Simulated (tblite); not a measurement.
Species: C₆H₁₆N₂.
Geometry (GFN2-xTB, Å), atoms numbered from 1 in this order:
```
atom  x, y, z in Å
C1     2.4630   -0.4310   -1.1727
N2     1.2527   -0.6574   -0.4019
N3     1.5164   -1.3001    0.8320
C4     0.5118    0.5755   -0.1812
C5    -0.9734    0.3513    0.1615
C6    -1.1373   -0.1390    1.5999
C7    -1.5656   -0.6737   -0.8047
C8    -1.7043    1.6884    0.0026
H9     2.9693   -1.3862   -1.3206
H10    2.1978   -0.0282   -2.1477
H11    3.1618    0.2642   -0.6778
H12    1.8106   -2.2531    0.6401
H13    2.2661   -0.8288    1.3522
H14    0.9831    1.1814    0.6116
H15    0.5621    1.1432   -1.1130
H16   -2.1879   -0.3138    1.8205
H17   -0.7585    0.6020    2.3007
H18   -0.5841   -1.0615    1.7407
H19   -1.4562   -0.3358   -1.8325
H20   -1.0479   -1.6214   -0.6975
H21   -2.6230   -0.8212   -0.5982
H22   -1.2559    2.4500    0.6373
H23   -1.6634    2.0340   -1.0284
H24   -2.7489    1.5812    0.2849
```

Calculated harmonic vibrations of the isolated species, GFN2-xTB (tblite), most abundant isotopes, no scaling. This tight-binding method is rough: wavenumbers can miss measured ones by several per cent, in bad cases by 10 to 20. One conformer, not necessarily the lowest.

Harmonic wavenumbers (cm⁻¹): 25.7, 99.8, 175.2, 193.8, 225.6, 230.5, 241.4, 277.8, 302.1, 326.7, 346.8, 390.0, 412.9, 423.5, 460.3, 533.5, 800.0, 887.5, 927.3, 958.8, 963.7, 967.0, 972.2, 1003.8, 1041.3, 1044.4, 1053.2, 1087.1, 1129.7, 1181.0, 1231.5, 1250.2, 1266.7, 1276.2, 1318.7, 1362.2, 1399.3, 1403.1, 1411.3, 1425.7, 1459.6, 1483.9, 1486.4, 1493.1, 1493.8, 1494.9, 1502.7, 1508.5, 1514.9, 1555.4, 2820.6, 2835.2, 2969.9, 2995.1, 3021.6, 3025.3, 3026.4, 3027.3, 3031.9, 3034.4, 3036.1, 3040.1, 3067.4, 3074.2, 3182.5, 3378.8.

A = 3157, B = 1321, C = 1196 MHz; mass 116.131 u (most abundant isotopes); point group C1, symmetry number 1.

Q: Zero-point energy?

A: ½Σν̃ = 47794 cm⁻¹ = 571.74 kJ/mol.

Q: What is S at 200 K and 1 bar for an ideal gas of classical rigid rotors and harmonic oscillators?

A: Translation 159.86, rotation 114.50, vibration 82.81: S = 357.2 J/(mol K).

Q: And Cp and H(200 K) − H(0)?

A: Cp = 130.74 J/(mol K), of which vibrations give 97.48 (their classical limit is 66 R = 548.8); H(200 K) − H(0) = 15.93 kJ/mol without the zero-point energy, 9.28 from vibrations.

Q: What must be added to the electronic energy to get the Gibbs energy at 200 K and 1 bar?

A: ZPE + [H(200 K) − H(0)] − T·S = 571.74 + 15.93 − 71.43 = 516.24 kJ/mol.

Q: Which modes carry the vibrational entropy at 200 K?

A: 25.7 cm⁻¹: 22.36; 99.8 cm⁻¹: 11.25; 175.2 cm⁻¹: 6.92; 193.8 cm⁻¹: 6.19; 225.6 cm⁻¹: 5.14; 230.5 cm⁻¹: 5.00 J/(mol K); the other 60 give 25.95 together.

Hindered rotation and anharmonicity are outside this model. Other conformers, if any are populated, would add a mixing term that is left out. The structure is chiral; the term R ln 2 for an equal mix with its mirror image is left out.
